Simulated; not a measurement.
Reactions of `C[O][Ge]([OH])([SiH3])[Cl]`.

Isolated molecules relaxed with PBE0-D4/def2-TZVP; ΔE leaves out vibrations. CBS: MP2 limit from def2 TZ/QZ plus the TZ coupled-cluster correction, frozen cores. This one scheme is used for every species. Functionals use def2-TZVPP. def2 core potentials past Kr. For Br, Ge, Sn outer-core shells are correlated without core-valence functions, which leaves a few kJ/mol of doubt a bond. Scalar relativity is left out up to krypton. Each species was taken in one conformer, which may not be the lowest.

| reaction | PBE-D4 (kcal/mol) | CCSD(T)/CBS(def2) (kcal/mol) |
| --- | --- | --- |
| `C[O][Ge]([OH])([SiH3])[Cl]` + `F[SiH](F)Cl` → `C[O][Ge]([OH])([F])[Cl]` + `F[SiH]([SiH3])Cl` | 25.8 | 28.2 |
| `C[O][Ge]([OH])([SiH3])[Cl]` + `[OH][GeH]` → `C[O][GeH]` + `[OH][Ge]([OH])([SiH3])[Cl]` | -1.6 | -0.9 |
| `C[O][Ge]([OH])([SiH3])[Cl]` + `CO[Si](O)(O)O` → `CO[Si](O)(O)O[SiH3]` + `C[O][GeH]([OH])[Cl]` | -15.5 | -21.4 |
| `C[O][Ge]([OH])([SiH3])[Cl]` + `[F][Sn]([Cl])([Cl])[Cl]` → `[SiH3][Sn]([Cl])([Cl])[Cl]` + `C[O][Ge]([OH])([F])[Cl]` | -9.9 | -11.1 |
| `C[O][Ge]([OH])([SiH3])[Cl]` + `CBCl` → `C[O][Ge]([CH3])([OH])[Cl]` + `[SiH3]BCl` | 11.9 | 9.8 |
| `C[O][Ge]([OH])([SiH3])[Cl]` + `N[SiH](O)Cl` → `[OH][Ge]([OH])([SiH3])[Cl]` + `CO[SiH](N)Cl` | 0.3 | 0.5 |
| `C[O][Ge]([OH])([SiH3])[Cl]` + `C[Si](O)(O)Br` → `C[Si](O)(Br)O[SiH3]` + `C[O][GeH]([OH])[Cl]` | -13.9 | -20.1 |
| `C[O][Ge]([OH])([SiH3])[Cl]` + `ClC1C[SiH2]1` → `C[O][GeH]([OH])[Cl]` + `[SiH3]C1(Cl)C[SiH2]1` | 5.6 | 2.5 |
| `C[O][Ge]([OH])([SiH3])[Cl]` + `CB(N)[SiH3]` → `CNB(C)[SiH3]` + `[OH][Ge]([OH])([SiH3])[Cl]` | -5.4 | -5.3 |
| `C[O][Ge]([OH])([SiH3])[Cl]` + `F[SiH2][CH2][AlH2]` → `F[SiH]([SiH3])[CH2][AlH2]` + `C[O][GeH]([OH])[Cl]` | 2.7 | 5.6 |

Largest T1 diagnostic: 0.016, for `C[O][GeH]`.

Wall times of runs on species here (4 to 15 atoms): PBE-D4/def2-TZVPP single point (25 runs), 0.88 to 17 s each on 2 to 4 threads, plus one NVIDIA H100 GPU for 4 of the runs; PBE0-D4/def2-TZVP vibrational analysis (18 runs), 14 s to 4.3 min each on 2 to 4 threads, plus one NVIDIA H100 GPU for one of the runs. They ran on various AMD EPYC, Arm Neoverse and Intel Xeon processors (where recorded). Some hosts and some GPUs were shared with other jobs. The program was a development build.
